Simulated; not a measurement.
**Nudged elastic band run: FH9O4SiW**

The input (input.yaml):

```yaml
crystal:
  periodic: [false, false, false]
  atoms:
    - { symbol: W, position_ang: [-0.25662, -0.319237, -0.250393] }
    - { symbol: F, position_ang: [0.048307, -1.14724, 1.553116] }
    - { symbol: O, position_ang: [1.628858, -0.127875, -0.097023] }
    - { symbol: H, position_ang: [2.051522, -0.565225, 0.669608] }
    - { symbol: O, position_ang: [-0.323016, 1.368642, -1.106383] }
    - { symbol: H, position_ang: [-0.477737, 1.614513, -2.034481] }
    - { symbol: O, position_ang: [-1.912179, 0.067599, 0.589069] }
    - { symbol: H, position_ang: [-2.055825, -0.321216, 1.475511] }
    - { symbol: O, position_ang: [-0.420111, -2.219408, -0.587416] }
    - { symbol: H, position_ang: [-0.267746, -2.632491, 0.297657] }
    - { symbol: H, position_ang: [-0.600942, -0.647052, -1.891243] }
    - { symbol: Si, position_ang: [2.292725, 2.673563, 1.790468] }
    - { symbol: H, position_ang: [3.511945, 1.802706, 1.666612] }
    - { symbol: H, position_ang: [1.904913, 3.212299, 0.445449] }
    - { symbol: H, position_ang: [2.59891, 3.812582, 2.723572] }
    - { symbol: H, position_ang: [1.160296, 1.86684, 2.36308] }
basis:
  gaussian: { orbitals: def2-SVP }
hamiltonian:
  xc: pbe
neb:
  order_check: false
  images: 5
  f_tol: 0.05
  max_iterations: 60
  final_atoms:
    - { symbol: W, position_ang: [0.06979579, 0.22295355, -0.27925753] }
    - { symbol: F, position_ang: [-0.10138415, 0.34418117, 3.48254771] }
    - { symbol: O, position_ang: [1.96128582, -0.14143146, -0.69518561] }
    - { symbol: H, position_ang: [2.1022612, -0.81465967, -1.38845934] }
    - { symbol: O, position_ang: [-0.617847, 1.63283693, -1.34596309] }
    - { symbol: H, position_ang: [-0.7060827, 1.63083929, -2.31597991] }
    - { symbol: O, position_ang: [-1.21913476, 0.56920091, 1.05878193] }
    - { symbol: H, position_ang: [-1.06131664, 0.45793203, 2.03359672] }
    - { symbol: O, position_ang: [-0.06455037, -1.61732876, 0.25885134] }
    - { symbol: H, position_ang: [0.45787492, -2.3102364, -0.18397297] }
    - { symbol: H, position_ang: [0.01007967, -0.51232323, -1.86916493] }
    - { symbol: Si, position_ang: [1.57050857, 1.87893113, 1.13108536] }
    - { symbol: H, position_ang: [1.996644, 1.08173352, 2.37428267] }
    - { symbol: H, position_ang: [2.86328766, 2.29525404, 0.49017729] }
    - { symbol: H, position_ang: [0.86754435, 3.09121542, 1.69301827] }
    - { symbol: H, position_ang: [0.75433365, 0.62990153, 3.16284507] }
  initial_path:
    images:
      - { positions_ang: [[-0.25662, -0.319237, -0.250393], [0.048307, -1.14724, 1.553116], [1.628858, -0.127875, -0.097023], [2.051522, -0.565225, 0.669608], [-0.323016, 1.368642, -1.106383], [-0.477737, 1.614513, -2.034481], [-1.912179, 0.067599, 0.589069], [-2.055825, -0.321216, 1.475511], [-0.420111, -2.219408, -0.587416], [-0.267746, -2.632491, 0.297657], [-0.600942, -0.647052, -1.891243], [2.292725, 2.673563, 1.790468], [3.511945, 1.802706, 1.666612], [1.904913, 3.212299, 0.445449], [2.59891, 3.812582, 2.723572], [1.160296, 1.86684, 2.36308]] }
      - { positions_ang: [[-0.17200821, -0.21437594, -0.16408802], [0.04385337, -0.76772655, 1.77147555], [1.73151651, -0.08033063, -0.07291947], [2.12868893, -0.68804444, 0.42903935], [-0.22272152, 1.55750992, -0.73344806], [-0.54244014, 1.83210437, -1.58496354], [-1.9222536, 0.03704408, 0.40663143], [-2.12454736, -0.26596659, 1.31395296], [-0.2745529, -2.12778981, -0.39006999], [-0.03969387, -2.51480127, 0.48829712], [-0.41138907, -0.43186491, -1.83123606], [2.13511961, 2.42074761, 1.47948497], [3.30642215, 1.62493994, 1.64587398], [2.06289551, 3.00925235, 0.19610781], [2.11391431, 3.50252039, 2.38808767], [1.07049628, 1.54578146, 2.2649773]] }
      - { positions_ang: [[-0.08739642, -0.10951488, -0.07778305], [0.03939973, -0.3882131, 1.98983509], [1.83417503, -0.03278626, -0.04881594], [2.20585585, -0.81086388, 0.1884707], [-0.12242704, 1.74637785, -0.36051311], [-0.60714327, 2.04969575, -1.13544608], [-1.9323282, 0.00648916, 0.22419385], [-2.19326972, -0.21071718, 1.15239492], [-0.1289948, -2.03617161, -0.19272398], [0.18835825, -2.39711153, 0.67893725], [-0.22183614, -0.21667782, -1.77122912], [1.97751423, 2.16793223, 1.16850194], [3.10089929, 1.44717388, 1.62513595], [2.22087801, 2.8062057, -0.05323337], [1.62891863, 3.19245878, 2.05260335], [0.98069657, 1.22472292, 2.1668746]] }
      - { positions_ang: [[-0.00278463, -0.00465382, 0.00852193], [0.0349461, -0.00869965, 2.20819464], [1.93683354, 0.01475811, -0.02471241], [2.28302278, -0.93368332, -0.05209794], [-0.02213256, 1.93524577, 0.01242183], [-0.67184641, 2.26728712, -0.68592862], [-1.94240281, -0.02406576, 0.04175628], [-2.26199208, -0.15546777, 0.99083688], [0.0165633, -1.94455342, 0.00462203], [0.41641038, -2.2794218, 0.86957737], [-0.03228321, -0.00149072, -1.71122219], [1.81990884, 1.91511684, 0.85751891], [2.89537644, 1.26940782, 1.60439793], [2.37886052, 2.60315905, -0.30257456], [1.14392294, 2.88239717, 1.71711902], [0.89089685, 0.90366438, 2.0687719]] }
      - { positions_ang: [[0.02140884, 0.0712153, -0.08740456], [-0.01049732, 0.10892729, 2.632979], [1.9449843, -0.03730508, -0.24820348], [2.22276892, -0.89400877, -0.49755174], [-0.22070404, 1.83444283, -0.44037314], [-0.68325851, 2.05513785, -1.22927905], [-1.70131346, 0.1736898, 0.38076483], [-1.86176693, 0.04899883, 1.3384235], [-0.01047459, -1.83547853, 0.08936513], [0.43023189, -2.28969333, 0.51839392], [-0.01816225, -0.17176822, -1.76386977], [1.73677542, 1.90305494, 0.94870773], [2.59579896, 1.20684972, 1.86102618], [2.54033623, 2.50052405, -0.03832395], [1.05179675, 2.95200325, 1.70908544], [0.84537578, 0.8124101, 2.43346296]] }
      - { positions_ang: [[0.04560232, 0.14708442, -0.18333104], [-0.05594073, 0.22655423, 3.05776336], [1.95313506, -0.08936827, -0.47169454], [2.16251506, -0.85433422, -0.94300554], [-0.41927552, 1.73363988, -0.89316812], [-0.69467061, 1.84298857, -1.77262948], [-1.46022411, 0.37144535, 0.71977338], [-1.46154179, 0.25346543, 1.68601011], [-0.03751248, -1.72640364, 0.17410824], [0.44405341, -2.29996487, 0.16721048], [-0.00404129, -0.34204573, -1.81651735], [1.65364199, 1.89099303, 1.03989654], [2.29622148, 1.14429162, 2.11765443], [2.70181195, 2.39788905, 0.22592667], [0.95967055, 3.02160933, 1.70105185], [0.79985471, 0.72115582, 2.79815401]] }
      - { positions_ang: [[0.06979579, 0.22295355, -0.27925753], [-0.10138415, 0.34418117, 3.48254771], [1.96128582, -0.14143146, -0.69518561], [2.1022612, -0.81465967, -1.38845934], [-0.617847, 1.63283693, -1.34596309], [-0.7060827, 1.63083929, -2.31597991], [-1.21913476, 0.56920091, 1.05878193], [-1.06131664, 0.45793203, 2.03359672], [-0.06455037, -1.61732876, 0.25885134], [0.45787492, -2.3102364, -0.18397297], [0.01007967, -0.51232323, -1.86916493], [1.57050857, 1.87893113, 1.13108536], [1.996644, 1.08173352, 2.37428267], [2.86328766, 2.29525404, 0.49017729], [0.86754435, 3.09121542, 1.69301827], [0.75433365, 0.62990153, 3.16284507]] }
```

Run as:

```bash
$ dft run input.yaml --threads 4 --pin off --max-ram 5120MiB --backend cpu --events-out ev --progress --plain --runs-dir out
```

Output, in part (warnings, iteration lines, the closing report on the highest movable image, with atoms numbered from 0):

```
NEB end point (image 0): max|allowed force component| = 2.657e-2 eV/Å (the criterion of neb.relax_end_points is 1.000e-2)
NEB end point (image 6): max|allowed force component| = 1.442e-2 eV/Å (the criterion of neb.relax_end_points is 1.000e-2)
NEB iter   1: max|band force component| = 1.987e1 eV/Å  barrier→ = 6.1881 eV  barrier← = 4.8139 eV  Δτ_max = 0.2000 Å  (355 SCF iters)
NEB iter   2: max|band force component| = 1.646e0 eV/Å  barrier→ = 3.4481 eV  barrier← = 2.0738 eV  Δτ_max = 0.2000 Å  (215 SCF iters)
NEB iter   3: max|band force component| = 1.087e0 eV/Å  barrier→ = 2.8651 eV  barrier← = 1.4908 eV  Δτ_max = 0.2000 Å  (195 SCF iters)
NEB iter   4: max|band force component| = 7.995e-1 eV/Å  barrier→ = 2.5942 eV  barrier← = 1.2200 eV  Δτ_max = 0.1998 Å  (196 SCF iters)
NEB iter   5: max|band force component| = 8.176e-1 eV/Å  barrier→ = 2.4311 eV  barrier← = 1.0569 eV  Δτ_max = 0.1023 Å  (194 SCF iters)
NEB iter   6: max|band force component| = 8.035e-1 eV/Å  barrier→ = 2.3240 eV  barrier← = 0.9497 eV  Δτ_max = 0.0997 Å  (203 SCF iters)
NEB iter   7: max|band force component| = 8.619e-1 eV/Å  barrier→ = 2.1873 eV  barrier← = 0.8130 eV  Δτ_max = 0.0505 Å  (179 SCF iters)
NEB iter   8: max|band force component| = 4.425e-1 eV/Å  barrier→ = 2.0918 eV  barrier← = 0.7176 eV  CI = image 3  Δτ_max = 0.0993 Å  (180 SCF iters)
NEB iter   9: max|band force component| = 3.951e-1 eV/Å  barrier→ = 2.0552 eV  barrier← = 0.6809 eV  CI = image 3  Δτ_max = 0.1983 Å  (173 SCF iters)
NEB iter  10: max|band force component| = 3.150e-1 eV/Å  barrier→ = 1.9926 eV  barrier← = 0.6184 eV  CI = image 3  Δτ_max = 0.1991 Å  (181 SCF iters)
NEB iter  11: max|band force component| = 3.035e-1 eV/Å  barrier→ = 1.9595 eV  barrier← = 0.5853 eV  CI = image 3  Δτ_max = 0.1979 Å  (197 SCF iters)
NEB iter  12: max|band force component| = 3.619e-1 eV/Å  barrier→ = 1.9479 eV  barrier← = 0.5737 eV  CI = image 3  Δτ_max = 0.1008 Å  (188 SCF iters)
NEB iter  13: max|band force component| = 1.615e-1 eV/Å  barrier→ = 1.9425 eV  barrier← = 0.5683 eV  CI = image 3  Δτ_max = 0.2000 Å  (172 SCF iters)
NEB iter  14: max|band force component| = 1.070e0 eV/Å  barrier→ = 1.9382 eV  barrier← = 0.5640 eV  CI = image 3  Δτ_max = 0.1041 Å  (180 SCF iters)
NEB iter  15: max|band force component| = 3.083e-1 eV/Å  barrier→ = 1.9372 eV  barrier← = 0.5629 eV  CI = image 3  Δτ_max = 0.1946 Å  (179 SCF iters)
NEB iter  16: max|band force component| = 7.366e-1 eV/Å  barrier→ = 1.9369 eV  barrier← = 0.5626 eV  CI = image 3  Δτ_max = 0.1001 Å  (179 SCF iters)
NEB iter  17: max|band force component| = 2.238e-1 eV/Å  barrier→ = 1.9367 eV  barrier← = 0.5625 eV  CI = image 3  Δτ_max = 0.1766 Å  (180 SCF iters)
NEB iter  18: max|band force component| = 7.635e-1 eV/Å  barrier→ = 1.9366 eV  barrier← = 0.5623 eV  CI = image 3  Δτ_max = 0.0856 Å  (176 SCF iters)
NEB iter  19: max|band force component| = 1.495e-1 eV/Å  barrier→ = 1.9365 eV  barrier← = 0.5622 eV  CI = image 3  Δτ_max = 0.1018 Å  (177 SCF iters)
NEB iter  20: max|band force component| = 9.956e-2 eV/Å  barrier→ = 1.9364 eV  barrier← = 0.5621 eV  CI = image 3  Δτ_max = 0.1812 Å  (171 SCF iters)
NEB iter  21: max|band force component| = 1.180e0 eV/Å  barrier→ = 1.9363 eV  barrier← = 0.5621 eV  CI = image 3  Δτ_max = 0.0863 Å  (178 SCF iters)
NEB iter  22: max|band force component| = 3.306e-1 eV/Å  barrier→ = 1.9363 eV  barrier← = 0.5620 eV  CI = image 3  Δτ_max = 0.1084 Å  (183 SCF iters)
NEB iter  23: max|band force component| = 2.355e-1 eV/Å  barrier→ = 1.9362 eV  barrier← = 0.5620 eV  CI = image 3  Δτ_max = 0.1049 Å  (183 SCF iters)
NEB iter  24: max|band force component| = 1.050e-1 eV/Å  barrier→ = 1.9362 eV  barrier← = 0.5619 eV  CI = image 3  Δτ_max = 0.1802 Å  (178 SCF iters)
NEB iter  25: max|band force component| = 1.845e0 eV/Å  barrier→ = 1.9361 eV  barrier← = 0.5619 eV  CI = image 3  Δτ_max = 0.0860 Å  (187 SCF iters)
NEB iter  26: max|band force component| = 3.185e-1 eV/Å  barrier→ = 1.9361 eV  barrier← = 0.5619 eV  CI = image 3  Δτ_max = 0.1682 Å  (183 SCF iters)
NEB iter  27: max|band force component| = 1.332e0 eV/Å  barrier→ = 1.9361 eV  barrier← = 0.5618 eV  CI = image 3  Δτ_max = 0.0861 Å  (178 SCF iters)
NEB iter  28: max|band force component| = 1.933e-1 eV/Å  barrier→ = 1.9360 eV  barrier← = 0.5618 eV  CI = image 3  Δτ_max = 0.0821 Å  (184 SCF iters)
NEB iter  29: max|band force component| = 1.049e-1 eV/Å  barrier→ = 1.9360 eV  barrier← = 0.5618 eV  CI = image 3  Δτ_max = 0.1732 Å  (180 SCF iters)
NEB iter  30: max|band force component| = 1.578e0 eV/Å  barrier→ = 1.9360 eV  barrier← = 0.5618 eV  CI = image 3  Δτ_max = 0.0813 Å  (171 SCF iters)
NEB iter  31: max|band force component| = 4.986e-1 eV/Å  barrier→ = 1.9360 eV  barrier← = 0.5618 eV  CI = image 3  Δτ_max = 0.1221 Å  (174 SCF iters)
NEB iter  32: max|band force component| = 4.467e-1 eV/Å  barrier→ = 1.9360 eV  barrier← = 0.5618 eV  CI = image 3  Δτ_max = 0.1758 Å  (166 SCF iters)
NEB iter  33: max|band force component| = 7.742e-1 eV/Å  barrier→ = 1.9360 eV  barrier← = 0.5618 eV  CI = image 3  Δτ_max = 0.0864 Å  (174 SCF iters)
NEB iter  34: max|band force component| = 1.187e0 eV/Å  barrier→ = 1.9360 eV  barrier← = 0.5617 eV  CI = image 3  Δτ_max = 0.0425 Å  (170 SCF iters)
NEB iter  35: max|band force component| = 2.877e-1 eV/Å  barrier→ = 1.9360 eV  barrier← = 0.5617 eV  CI = image 3  Δτ_max = 0.0854 Å  (156 SCF iters)
NEB iter  36: max|band force component| = 1.916e-1 eV/Å  barrier→ = 1.9360 eV  barrier← = 0.5617 eV  CI = image 3  Δτ_max = 0.0880 Å  (150 SCF iters)
NEB iter  37: max|band force component| = 4.693e-1 eV/Å  barrier→ = 1.9360 eV  barrier← = 0.5617 eV  CI = image 3  Δτ_max = 0.0426 Å  (151 SCF iters)
NEB iter  38: max|band force component| = 2.895e-1 eV/Å  barrier→ = 1.9360 eV  barrier← = 0.5617 eV  CI = image 3  Δτ_max = 0.0414 Å  (145 SCF iters)
NEB iter  39: max|band force component| = 1.444e-1 eV/Å  barrier→ = 1.9360 eV  barrier← = 0.5617 eV  CI = image 3  Δτ_max = 0.0144 Å  (138 SCF iters)
NEB iter  40: max|band force component| = 7.339e-2 eV/Å  barrier→ = 1.9360 eV  barrier← = 0.5617 eV  CI = image 3  Δτ_max = 0.0428 Å  (139 SCF iters)
NEB iter  41: max|band force component| = 2.463e-1 eV/Å  barrier→ = 1.9360 eV  barrier← = 0.5617 eV  CI = image 3  Δτ_max = 0.0215 Å  (139 SCF iters)
NEB iter  42: max|band force component| = 4.597e-2 eV/Å  barrier→ = 1.9360 eV  barrier← = 0.5617 eV  CI = image 3  Δτ_max = 0.0000 Å  (324 SCF iters)
Total energy: -20732.04822845 eV, -761.8887197084 hartree
Atom 0 at     0.086979     0.167810     0.155300 Å, force     0.000163     0.000074     0.000090 eV/Å
Atom 1 at     0.519801    -0.295966     2.331936 Å, force     0.000466     0.000536    -0.000138 eV/Å
Atom 2 at     1.822158    -0.516660    -0.253168 Å, force    -0.001133    -0.000238    -0.000513 eV/Å
Atom 3 at     2.131930    -1.251639    -0.810842 Å, force     0.000664     0.000159     0.000410 eV/Å
Atom 4 at    -0.125241     1.930133    -0.569671 Å, force     0.000072     0.000214    -0.000089 eV/Å
Atom 5 at    -0.695271     2.125236    -1.336688 Å, force     0.000092    -0.000094    -0.000089 eV/Å
Atom 6 at    -1.767015     0.294725     0.572279 Å, force     0.000351    -0.000122     0.000119 eV/Å
Atom 7 at    -2.167905    -0.565564     0.823117 Å, force    -0.000109     0.000124     0.000056 eV/Å
Atom 8 at    -0.466603    -1.716584     0.281188 Å, force     0.000379    -0.000062     0.000038 eV/Å
Atom 9 at     0.277561    -2.347602     0.287702 Å, force    -0.000296    -0.000049    -0.000162 eV/Å
Atom 10 at    -0.136388    -0.126774    -1.505261 Å, force    -0.000157     0.000031    -0.000035 eV/Å
Atom 11 at     1.850747     2.205505     1.372486 Å, force    -0.000143     0.000012    -0.000019 eV/Å
Atom 12 at     2.873265     2.043857     2.480516 Å, force     0.000008     0.000056     0.000098 eV/Å
Atom 13 at     2.617327     2.409716     0.098614 Å, force     0.000078     0.000014    -0.000004 eV/Å
Atom 14 at     0.999102     3.405571     1.679238 Å, force    -0.000036    -0.000016    -0.000030 eV/Å
Atom 15 at     1.062856     0.677236     2.000457 Å, force    -0.000398    -0.000641     0.000269 eV/Å
Dipole moment:     0.012672    -0.372880    -0.540383 e Å
```

It converged. Neighbouring images differ by up to 1.7 eV, so the band resolves the path poorly. A vibrational analysis at the climbing image gives one clearly imaginary mode, 574i cm⁻¹: a first-order saddle point. The orbitals stay closed-shell, which can raise the energy where a bond breaks towards radicals; this wasn't checked here.

Final band (atoms are numbered from 1 in the order of the input):

```
image  path coordinate (Å)  energy (kJ/mol)  W1–F2 (Å)  Si12–H16 (Å)  W1–Si12 (Å)
    0                 0.00              0.0       2.01          1.50         4.43
    1                 1.95              2.1       2.01          1.50         4.37
    2                 3.90             25.9       1.97          1.51         3.70
    3                 5.85            186.8       2.27          1.83         2.96
    4                 7.39            145.4       2.72          2.31         2.64
    5                 8.93            138.1       3.25          2.44         2.64
    6                10.47            132.6       3.77          2.52         2.64
```

Time of the run: 4.4 min on 4 threads of AMD EPYC 9R45 96-Core Processor (Zen 5) (shared host), peak memory 0.29 GiB.
